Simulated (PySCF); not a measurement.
**ThOS at several levels of theory**

Computed with PySCF 2.14.0 (density fitting, no spin-orbit coupling) at the geometry relaxed with B3LYP:

```xyz
3
ThOS (singlet)
Th   -0.6340    0.0000    0.2397
O     0.5767    0.0000    1.6721
S     0.3708    0.0000   -2.0054
```

```csv
level,basis,state,HOMO (eV),gap (eV),charge on Th1 (e),population of f-type functions on Th1 (core shells left out),dipole about the centre of mass (D),largest force component (eV/Å)
B3LYP,"Th Stuttgart RSC 1997 with ECP60, O def2-SVP, S def2-SVP",singlet,-5.81,2.79,0.69,0.91,7.71,0.01
B3LYP,"Th Stuttgart RSC 1997 with ECP60, O def2-TZVP, S def2-TZVP",singlet,-5.82,2.78,1.17,0.80,7.80,0.14
B3LYP,"Th cc-pVDZ-X2C, O x2c-SVPall, S x2c-SVPall",singlet,-5.77,2.75,0.59,0.91,7.71,0.09
```

Charges are Mulliken's, which hang on the basis. The relaxation used the grid (50, 194), these runs (75, 302) or, all-electron (x2c bases, spin-free X2C Hamiltonian), (99, 590).

Task: Order these levels, in the first row's basis, by the HOMO–LUMO gap they give here, smallest first.
A. revPBE
B. r2SCAN
C. BP86
D. M06-L

Result: A (1.75 eV), C (1.82 eV), B (2.30 eV), D (2.55 eV).

Task: And their other results?

Result: 
| level | state | HOMO (eV) | gap (eV) | charge on Th1 (e) | population of f-type functions on Th1 (core shells left out) | dipole about the centre of mass (D) | largest force component (eV/Å) |
| --- | --- | --- | --- | --- | --- | --- | --- |
| BP86 | singlet | -5.12 | 1.82 | 0.62 | 0.98 | 7.17 | 0.14 |
| M06-L | singlet | -5.00 | 2.55 | 0.94 | 0.93 | 7.88 | 0.40 |
| r2SCAN | singlet | -5.18 | 2.30 | 0.76 | 0.93 | 7.77 | 0.22 |
| revPBE | singlet | -4.97 | 1.75 | 0.66 | 0.98 | 7.23 | 0.15 |

In the first row's basis the gap widens with exact exchange: 1.7 to 2.6 eV for revPBE, BP86, r2SCAN, M06-L (none); 2.8 eV for B3LYP (a fixed share).

Time and hardware: 7 timed runs behind this (inputs of 3 atoms) took 7.8 to 40 s of wall time each (median 9.1 s), on 2 threads of Arm Neoverse V1. The hosts were shared, so the times are rough.
